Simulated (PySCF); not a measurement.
A run, input to output

The script drives PySCF SCF with an in-house response code with single-precision fitted integrals, so total energies wander by about 1e-6 Eh between cycles (the fitting error itself is about 1e-3 Eh and cancels in differences); atoms count from 0. Pop asks for populations, which are stored and not printed.

Job and coordinates (Å):

```
{"job": {"kind": "nmr", "xc": "KT3", "basis": "pcSseg-1", "pop": false}, "charge": 0, "multiplicity": 1}
C      0.000117    -0.071454    -0.226596
C     -1.261713     0.654153     0.255185
C     -2.527953    -0.070541    -0.224995
C     -2.528469    -1.529418     0.257133
C     -1.262170    -2.250058    -0.224873
C      0.000086    -1.524775     0.257588
C      3.759489     2.125114    -0.230032
C      2.510061     2.849303     0.254547
C      1.257659     2.111061    -0.226383
C      1.262215     0.654246     0.255094
C      2.528624    -0.070684    -0.224475
C      3.769021     0.684940     0.259498
C     -3.768347    -2.289173    -0.226277
C     -3.760227    -3.733201     0.259763
C     -2.506644    -4.441332    -0.230709
C     -1.258648    -3.706199     0.254136
C      1.262744    -2.250004    -0.223961
C      2.529027    -1.529243     0.258247
C      2.503321     4.297387    -0.229609
C      1.255889     5.016128     0.262476
C      0.000229     4.293899    -0.220443
C      0.000088     2.836843     0.258730
C      3.769120    -2.288826    -0.225178
C      1.259063    -3.706101     0.254743
C      2.507159    -4.441280    -0.230071
C      3.760897    -3.732989     0.259939
C     -1.257591     2.110918    -0.226342
C     -1.255323     5.015731     0.263322
C     -2.502520     4.297187    -0.229053
C     -2.509836     2.849291     0.255033
C      0.000249    -4.416365    -0.230644
C     -3.759203     2.125566    -0.229798
C     -3.768149     0.685113     0.258912
H     -0.000213    -0.072888    -1.323418
H     -1.261226     0.653738     1.351889
H     -2.529985    -0.070294    -1.321772
H     -2.531129    -1.529876     1.354026
H     -1.262139    -2.248318    -1.321465
H     -0.000556    -1.523720     1.354388
H      3.783770     2.137030    -1.322710
H      4.650431     2.646503     0.128793
H      2.509459     2.850877     1.351183
H      1.255455     2.110225    -1.323000
H      1.261219     0.653669     1.351921
H      2.531052    -0.070581    -1.321267
H      3.795635     0.670020     1.351751
H      4.675375     0.201987    -0.105204
H     -3.795291    -2.272148    -1.318690
H     -4.674863    -1.806836     0.139120
H     -3.783240    -3.746422     1.352235
H     -4.652671    -4.250458    -0.100317
H     -2.509780    -4.470099    -1.323172
H     -2.488474    -5.472792     0.128993
H     -1.260293    -3.708168     1.350801
H      1.263046    -2.248247    -1.320674
H      2.531832    -1.529500     1.355165
H      2.527025     4.314867    -1.322120
H      3.399951     4.807590     0.130838
H      1.260116     5.044686     1.354920
H      1.249204     6.047999    -0.096860
H      0.000310     4.294865    -1.317130
H      0.000038     2.834611     1.355519
H      3.796534    -2.271022    -1.317502
H      4.675652    -1.806914     0.140709
H      1.259862    -3.708875     1.351338
H      2.510059    -4.470895    -1.322717
H      2.489137    -5.472801     0.130034
H      3.784745    -3.746753     1.352314
H      4.652958    -4.250029    -0.100999
H     -1.255718     2.110375    -1.323148
H     -1.259382     5.042290     1.355804
H     -1.248362     6.048086    -0.094733
H     -2.526172     4.313925    -1.321444
H     -3.399101     4.807577     0.130682
H     -2.509388     2.850219     1.351585
H      0.000004    -4.447709    -1.323189
H      0.000416    -5.449050     0.127916
H     -3.784221     2.138471    -1.322372
H     -4.649905     2.646747     0.129774
H     -3.793897     0.670517     1.351002
H     -4.674840     0.202252    -0.104927
```

Command:

```bash
OMP_NUM_THREADS=4 python large_run.py task.json out
```

Question: What does the program print?

Answer: 
```
start: PBE on a coarse grid of 59545 points
cycle   1  E = -1283.8527589629  dE =  3.999e+00  |g| = 1.247e+00  |ddm| = 8.840e+00
cycle   2  E = -1283.2049740999  dE =  6.478e-01  |g| = 1.985e+00  |ddm| = 4.053e+00
cycle   3  E = -1284.3004982717  dE = -1.096e+00  |g| = 1.911e-01  |ddm| = 2.971e+00
cycle   4  E = -1284.3085346210  dE = -8.036e-03  |g| = 7.923e-02  |ddm| = 4.740e-01
cycle   5  E = -1284.3099712146  dE = -1.437e-03  |g| = 2.405e-02  |ddm| = 1.190e-01
cycle   6  E = -1284.3101015194  dE = -1.303e-04  |g| = 6.815e-03  |ddm| = 3.292e-02
final grid: 524989 points
cycle   7  E = -1307.6376162416  dE = -8.245e-02  |g| = 3.627e-02  |ddm| = 8.759e-01
cycle   8  E = -1307.6378382886  dE = -2.220e-04  |g| = 2.928e-02  |ddm| = 1.190e-01
cycle   9  E = -1307.6379907357  dE = -1.524e-04  |g| = 1.461e-02  |ddm| = 5.166e-02
cycle  10  E = -1307.6380486621  dE = -5.793e-05  |g| = 1.879e-03  |ddm| = 2.082e-02
cycle  11  E = -1307.6380466906  dE =  1.972e-06  |g| = 1.127e-03  |ddm| = 4.173e-03
cycle  12  E = -1307.6380482908  dE = -1.600e-06  |g| = 1.649e-04  |ddm| = 2.208e-03
cycle  13  E = -1307.6380504059  dE = -2.115e-06  |g| = 6.398e-05  |ddm| = 3.864e-04
converged SCF energy = -1307.6380504059

GIAO shielding tensors (ppm)
atom      isotropic    diamagn.    paramagn.     s11        s22        s33       span
  0 C      133.752     247.481    -113.729    127.384    128.469    145.402     18.019
  1 C      132.990     248.595    -115.605    126.100    127.433    145.438     19.339
  2 C      135.062     249.596    -114.535    124.435    136.245    144.505     20.069
  3 C      135.265     249.192    -113.927    124.598    135.722    145.475     20.877
  4 C      130.905     249.566    -118.661    123.286    125.544    143.884     20.599
  5 C      133.691     247.931    -114.240    127.588    128.015    145.468     17.880
  6 C      145.838     252.970    -107.132    137.278    139.903    160.333     23.055
  7 C      138.331     248.573    -110.241    130.695    134.831    149.469     18.774
  8 C      132.089     248.428    -116.340    123.624    127.406    145.235     21.611
  9 C      132.979     248.593    -115.615    126.096    127.413    145.428     19.332
 10 C      135.045     249.596    -114.550    124.409    136.254    144.473     20.064
 11 C      150.622     251.699    -101.077    140.083    153.903    157.881     17.798
 12 C      149.900     249.372     -99.472    138.430    153.997    157.273     18.843
 13 C      152.559     251.537     -98.978    149.515    151.465    156.696      7.181
 14 C      145.366     250.101    -104.735    138.466    138.768    158.864     20.398
 15 C      139.010     247.433    -108.422    132.819    135.479    148.733     15.915
 16 C      130.910     249.544    -118.634    123.280    125.555    143.895     20.615
 17 C      135.288     249.173    -113.885    124.595    135.783    145.485     20.890
 18 C      145.692     250.458    -104.766    136.958    139.913    160.204     23.246
 19 C      145.832     251.349    -105.518    137.169    140.395    159.930     22.760
 20 C      137.785     247.197    -109.412    131.167    134.489    147.700     16.533
 21 C      132.112     249.167    -117.054    123.816    127.014    145.507     21.691
 22 C      149.903     249.376     -99.474    138.427    153.975    157.306     18.879
 23 C      139.045     247.405    -108.360    132.868    135.518    148.748     15.879
 24 C      145.347     250.085    -104.739    138.432    138.727    158.881     20.449
 25 C      152.592     251.511     -98.918    149.572    151.472    156.733      7.162
 26 C      132.043     248.429    -116.386    123.561    127.342    145.226     21.664
 27 C      145.823     251.379    -105.556    137.194    140.384    159.892     22.698
 28 C      145.717     250.460    -104.743    136.996    139.931    160.224     23.228
 29 C      138.335     248.591    -110.255    130.686    134.835    149.485     18.799
 30 C      138.899     253.109    -114.211    123.629    130.796    162.271     38.642
 31 C      145.859     252.981    -107.122    137.309    139.904    160.365     23.056
 32 C      150.650     251.687    -101.037    140.132    153.918    157.901     17.768
 33 H       31.154      40.856      -9.702     29.925     31.364     32.174      2.249
 34 H       31.245      40.909      -9.664     30.027     31.339     32.370      2.344
 35 H       31.133      39.877      -8.745     29.059     31.960     32.379      3.320
 36 H       31.107      39.614      -8.507     29.150     31.725     32.446      3.296
 37 H       31.348      40.345      -8.997     30.052     31.573     32.419      2.367
 38 H       31.199      40.865      -9.666     30.243     31.491     31.863      1.619
 39 H       30.759      34.454      -3.695     26.828     30.248     35.201      8.373
 40 H       30.097      29.913       0.184     24.295     29.416     36.580     12.285
 41 H       30.930      36.952      -6.022     28.109     31.186     33.495      5.386
 42 H       31.341      40.332      -8.991     30.106     31.497     32.421      2.315
 43 H       31.243      40.904      -9.661     30.025     31.338     32.368      2.343
 44 H       31.132      39.879      -8.746     29.057     31.960     32.381      3.324
 45 H       30.977      35.663      -4.686     26.759     30.865     35.307      8.548
 46 H       29.642      33.597      -3.955     21.964     31.630     35.332     13.368
 47 H       31.062      34.399      -3.337     26.976     30.703     35.507      8.532
 48 H       29.616      32.784      -3.168     22.146     32.016     34.687     12.540
 49 H       30.388      31.202      -0.813     26.879     28.244     36.042      9.162
 50 H       29.891      24.863       5.028     24.124     27.785     37.764     13.640
 51 H       30.797      31.997      -1.200     27.180     29.808     35.403      8.223
 52 H       30.146      27.660       2.486     24.709     29.345     36.384     11.675
 53 H       30.797      36.947      -6.149     28.084     31.053     33.256      5.172
 54 H       31.345      40.335      -8.990     30.047     31.572     32.417      2.369
 55 H       31.106      39.608      -8.502     29.149     31.729     32.442      3.292
 56 H       30.684      32.505      -1.821     27.002     29.783     35.267      8.266
 57 H       30.121      27.846       2.275     24.537     29.216     36.610     12.073
 58 H       30.661      32.327      -1.666     27.050     29.625     35.308      8.259
 59 H       30.122      27.209       2.912     24.572     29.076     36.717     12.145
 60 H       30.894      35.868      -4.974     28.310     30.833     33.540      5.230
 61 H       31.320      40.230      -8.911     30.271     31.503     32.186      1.915
 62 H       31.063      34.402      -3.339     26.973     30.709     35.507      8.533
 63 H       29.617      32.782      -3.166     22.147     32.017     34.686     12.539
 64 H       30.797      36.941      -6.143     28.082     31.050     33.260      5.177
 65 H       30.792      31.987      -1.195     27.171     29.807     35.399      8.228
 66 H       30.141      27.651       2.490     24.708     29.339     36.378     11.670
 67 H       30.389      31.191      -0.802     26.871     28.249     36.048      9.176
 68 H       29.894      24.858       5.036     24.125     27.791     37.767     13.642
 69 H       31.337      40.331      -8.993     30.102     31.494     32.417      2.315
 70 H       30.661      32.335      -1.674     27.057     29.625     35.302      8.245
 71 H       30.121      27.216       2.905     24.570     29.077     36.717     12.147
 72 H       30.689      32.512      -1.823     27.010     29.787     35.270      8.260
 73 H       30.125      27.850       2.275     24.538     29.222     36.616     12.078
 74 H       30.932      36.955      -6.024     28.110     31.186     33.499      5.389
 75 H       30.999      35.363      -4.364     27.257     31.426     34.316      7.059
 76 H       30.313      32.057      -1.744     24.849     30.683     35.406     10.557
 77 H       30.761      34.458      -3.697     26.830     30.248     35.205      8.375
 78 H       30.099      29.916       0.183     24.300     29.413     36.584     12.284
 79 H       30.981      35.668      -4.686     26.764     30.871     35.309      8.545
 80 H       29.644      33.595      -3.951     21.962     31.632     35.338     13.376
```

Question: Roughly how long does this take on 4 threads of Arm Neoverse N1 (shared host), and how large is the basis?

Answer: About 110 s of wall time, peak memory 2.5 GiB; 801 basis functions and 2145 fitting functions.
